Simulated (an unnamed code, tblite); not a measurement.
Cost and result up the ladder for AlH2(NCO) (CH2AlNO) (6 atoms). The state is a singlet with charge 0. Geometry: r2SCAN-D4/def2-TZVP.

```csv
atom,x (Å),y (Å),z (Å)
Al1,-0.651,-0.063,-1.050
H2,-0.433,1.081,-2.109
H3,-1.635,-1.279,-1.227
N4,0.283,0.023,0.451
C5,0.911,0.088,1.470
O6,1.525,0.151,2.465
```

unnamed code; hardware A = 2 threads of AMD EPYC 7R13 on a shared host; B = 2 threads of AMD EPYC 7R13 on a shared host and a share (18 GiB) of an NVIDIA H100 80GB HBM3; xTB runs through tblite on one thread. Times are rough, summed over both states, and most runs start from the orbitals of an earlier one. PBE0-D4/def2-TZVP serves as the yardstick here, not as an exact answer. The other state is a doublet.

The xTB rows come from tblite. Correlated methods freeze 8 core orbitals. In CCSD on the charge 1 doublet the largest single amplitude is 0.25, so its Hartree–Fock determinant may place the open shell otherwise than the density functionals do.

Run but left out: HF/def2-TZVPP (charge +1 doublet: a determinant that CCSD turns far, T1 0.052); MP2/def2-TZVPP (charge +1 doublet: ⟨S²⟩ 0.92, where a pure state has 0.75).

Correlated methods converge slowly with the basis.

Raw xTB energies of ions are shifted by several eV.

| level | functions | wall time |
| --- | --- | --- |
| GFN2-xTB | 23 | - |
| GFN1-xTB | 25 | - |
| PBE-D4/def2-TZVP [A] | 142 | 2.8 s |
| PBE0-D4/def2-TZVP [A] | 142 | 3.6 s |
| r2SCAN-D4/def2-TZVP (with forces) [A] | 142 | 6 s |
| CCSD(T)/def2-TZVPP [B] | 163 | 18 s |

(1) Estimate what each level gives for the vertical IE (eV).

Results:

(1) 
| level | vertical IE (eV) | difference from PBE0-D4/def2-TZVP (eV) | remarks |
| --- | --- | --- | --- |
| GFN2-xTB | 14.95 | 4.48 | – |
| GFN1-xTB | 15.56 | 5.09 | – |
| PBE-D4/def2-TZVP [A] | 10.08 | -0.39 | – |
| PBE0-D4/def2-TZVP [A] | 10.47 | 0.00 | – |
| r2SCAN-D4/def2-TZVP (with forces) [A] | 10.23 | -0.24 | – |
| CCSD(T)/def2-TZVPP [B] | 10.87 | 0.40 | large T1 (0.052) (+1 doublet), spin-contaminated (⟨S²⟩ 0.92) (+1 doublet) |
